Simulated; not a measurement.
Values are calculated unless marked as measured or tabulated.
Species: Hg2+. Configuration: [Xe] 4f14 5d10.

Level of theory: scalar-relativistic Kohn-Sham, PBEsol, spin-unpolarised, spherical densities, finite nucleus; Fermi nuclear charge, rms radius 5.4648 fm (a radial shooting solver on a logarithmic mesh with Libxc functionals).

Energy parts (hartree):
total: -19611.5234
kinetic: 21999.4216
electron-nucleus: -48795.4842
Hartree: 7548.9412
exchange-correlation: -364.4021

Orbitals (lengths in bohr, moments of r in powers of bohr; <r^-3> diverges for s and p1/2):
[
 {"orbital": "1s", "occ.": "2", "eigenvalue (hartree)": "-3054.825", "<r^-3>": "-", "<r>": "0.01660"},
 {"orbital": "2s", "occ.": "2", "eigenvalue (hartree)": "-542.0497", "<r^-3>": "-", "<r>": "0.06995"},
 {"orbital": "2p", "occ.": "6", "eigenvalue (hartree)": "-467.7557", "<r^-3>": "26770", "<r>": "0.06329"},
 {"orbital": "3s", "occ.": "2", "eigenvalue (hartree)": "-129.1630", "<r^-3>": "-", "<r>": "0.1807"},
 {"orbital": "3p", "occ.": "6", "eigenvalue (hartree)": "-107.6862", "<r^-3>": "6151", "<r>": "0.1822"},
 {"orbital": "3d", "occ.": "10", "eigenvalue (hartree)": "-85.03012", "<r^-3>": "758.8", "<r>": "0.1651"},
 {"orbital": "4s", "occ.": "2", "eigenvalue (hartree)": "-28.93405", "<r^-3>": "-", "<r>": "0.3994"},
 {"orbital": "4p", "occ.": "6", "eigenvalue (hartree)": "-21.88880", "<r^-3>": "1492", "<r>": "0.4256"},
 {"orbital": "4d", "occ.": "10", "eigenvalue (hartree)": "-13.51584", "<r^-3>": "161.5", "<r>": "0.4490"},
 {"orbital": "5s", "occ.": "2", "eigenvalue (hartree)": "-5.04860", "<r^-3>": "-", "<r>": "0.9018"},
 {"orbital": "4f", "occ.": "14", "eigenvalue (hartree)": "-4.23152", "<r^-3>": "31.72", "<r>": "0.4826"},
 {"orbital": "5p", "occ.": "6", "eigenvalue (hartree)": "-3.15360", "<r^-3>": "260.1", "<r>": "1.039"},
 {"orbital": "5d", "occ.": "10", "eigenvalue (hartree)": "-1.05880", "<r^-3>": "16.19", "<r>": "1.441"}
]

The highest occupied level is 5d at -28.811 eV. For comparison, the ionisation energy in NIST's Atomic Spectra Database is 34.49 eV (measured). In exact Kohn-Sham theory the highest level is minus the ionisation energy, but local and semilocal functionals leave it too shallow, through self-interaction and a potential that decays too fast; potentials with the right tail come closer.

The run behind this took 0.13 s on one thread (processor not recorded).
